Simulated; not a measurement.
Values are calculated unless marked as measured or tabulated.
Initial-state core-level shifts of the mendelevium ion Md2+ when its valence configuration changes from [Rn] 5f13. Code: a radial shooting solver on a logarithmic mesh with Libxc functionals. Model: scalar-relativistic Kohn-Sham, PBEsol, spin-polarised, spherical densities, finite nucleus; open shells are filled with parallel spins first (spin-orbit coupling, left out, can overturn this in heavy ions); Fermi nuclear charge, rms radius 5.89 fm (estimated from 0.836 A^(1/3) + 0.57 fm). Shifts are changes of the shell-averaged eigenvalues in eV (positive: less bound); the change of the density at the nucleus, which sets a Mossbauer isomer shift, is in e/bohr^3, on a base of 1.494e+07.

5f12 7s1: 2p -7.461; 3s -7.766; 5p -7.546; 6p -4.666; density at nucleus +692
5f12 7p1: 2p -9.198; 3s -9.494; 5p -9.282; 6p -6.360; density at nucleus +187
5f11 7s2: 2p -15.665; 3s -16.326; 5p -15.735; 6p -9.515; density at nucleus +1525
5f11 6d1 7s1: 2p -13.680; 3s -14.382; 5p -13.791; 6p -7.688; density at nucleus +940
5f12.5 6d0.5: 2p -2.876; 3s -3.036; 5p -2.934; 6p -1.578; density at nucleus +84
5f10 6d1 7s2: 2p -22.254; 3s -23.373; 5p -22.258; 6p -12.486; density at nucleus +1822
5f10 6d2 7p1: 2p -21.781; 3s -22.944; 5p -21.843; 6p -12.157; density at nucleus +608
5f12 6d1: 2p -5.814; 3s -6.149; 5p -5.916; 6p -3.103; density at nucleus +175
5f11.5 7s1.5: 2p -11.493; 3s -11.968; 5p -11.583; 6p -7.089; density at nucleus +1089

Run times: 10 timed runs behind this needed 0.37 to 0.4 s of wall time each (median 0.39 s), on one thread (processor not recorded).
